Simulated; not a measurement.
`[SiH3]OBC=S` and `[SiH3]OBS` differ in one atom or group.

PBE0-D4/def2-TZVP geometries, multiplicity 1. Each molecule was computed in one conformer, which needn't be the lowest.

```tsv
property	`[SiH3]OBC=S`
HOMO–LUMO gap (PBE0/def2-TZVPP) / eV	3.35
size of the dipole moment (ωB97M-V/def2-TZVPP) / D	2.24
HOMO energy (PBE0/def2-TZVPP) / eV	-6.48
size of the dipole moment (PBE/def2-TZVPP) / D	2.33
LUMO energy (B3LYP/def2-TZVPP) / eV	-3.30
size of the dipole moment (B3LYP/def2-TZVPP) / D	2.30
```

Question: What does the change do to each property? (Best estimate.)

Answer: The calculation gave: 
| property | `[SiH3]OBS` | shift |
| --- | --- | --- |
| HOMO–LUMO gap (PBE0/def2-TZVPP) / eV | 7.60 | 4.25 |
| size of the dipole moment (ωB97M-V/def2-TZVPP) / D | 1.64 | -0.60 |
| HOMO energy (PBE0/def2-TZVPP) / eV | -7.91 | -1.43 |
| size of the dipole moment (PBE/def2-TZVPP) / D | 1.71 | -0.62 |
| LUMO energy (B3LYP/def2-TZVPP) / eV | -0.51 | 2.79 |
| size of the dipole moment (B3LYP/def2-TZVPP) / D | 1.67 | -0.63 |

With PBE0 the HOMO falls by 1.43 eV and the LUMO rises by 2.82 eV, so the gap widens by about 4.25 eV. PBE moves the HOMO by -1.48 eV and ωB97M-V by -1.40 eV. Dipoles are sizes alone; their direction can turn.

Positive LUMOs are unbound, so they and the gaps depend on the basis.

B3LYP here is the variant with VWN-RPA as its local correlation; programs differ in this.

Wall-clock times of runs on species here (9 to 10 atoms): PBE0-D4/def2-TZVPP single point (2 runs), 1.5 to 3.9 s each; B97M-V/def2-TZVPP single point (2 runs), 3.4 to 9.5 s each; PBE0-D4/def2-TZVP relaxation (2 runs), 34 s to 1.7 min each; PBE0-D4/def2-TZVP vibrational analysis (2 runs), 68 s to 2.2 min each. They ran on 2 to 4 threads of Intel Xeon 6975P-C (where recorded). Some hosts were shared with other jobs. The program was a development build.
